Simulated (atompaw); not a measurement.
# Pseudopotential generation for iodine (I): PAW (atompaw), PBE, scalar-relativistic.

- Element: I
- Generator: atompaw 4.2.0.5
- Type: PAW
- Functional: PBE
- Relativity: scalar-relativistic
- Frozen core: [Kr] 4d10
- Valence charge: 7
- Reference configuration: 5s2 5p5
- Partial waves: 5s (bound): rc 1.40 bohr; 5s channel at -0.85 Ry: rc 1.40 bohr; 5p (bound): rc 2.00 bohr; 5p channel at 0.05 Ry: rc 2.00 bohr; 5d channel at 0.05 Ry: rc 1.50 bohr; 5d channel at 0.85 Ry: rc 1.50 bohr
- Local potential: troulliermartins scheme with l = 3 at 1 Ry, radius 1.70 bohr
- Core correction: smooth core density matched at 1.15 bohr
- Augmentation charge: besselshape compensation charge, radius 1.60 bohr; PAW radius 2.00 bohr; waves and projectors: custom polynom vanderbiltortho

All-electron outer shells of the reference configuration (PBE, scalar-relativistic, ld1.x):

```
shell  level (eV)  outermost node (bohr)  outermost maximum (bohr)
   4p     -127.57                   0.37                      0.72
   4d      -50.28                   0.35                      0.78
   5s      -17.41                   0.88                      1.70
   5p       -7.09                   0.96                      2.02
```

**Question.** Does the generator finish with these settings?

**Answer.** Yes, a potential is produced.

**Question.** Estimate the cutoffs (Ry, on a coarse ladder) from which the occupation-weighted sum of valence levels, in a spherical-Bessel basis at the reference potential, stays within 10 and 1 mRy of its value at 400 Ry.

**Answer.** 30 Ry and 50 Ry.

**Question.** What does a ghost test show?

**Answer.** Ghost states, extra bound levels that the all-electron valence spectrum of the same l lacks: s at -159.0 eV, p at -151.2 eV, d at -49.7 eV. A true bound ghost makes a file unfit for plane-wave use.

**Question.** Is the overlap operator S = 1 + Σ q|β⟩⟨β| positive definite (Bessel basis up to 400 Ry)?

**Answer.** Yes: its lowest eigenvalue is 0.32 (p channel).

**Question.** Which valence shell sets the plane-wave cutoff?

**Answer.** 5s: its level needs 40 Ry to come within 1 mRy, against 21 Ry for 5p.

The atompaw run behind this took 3.6 s (wall time) on one thread (processor not recorded).
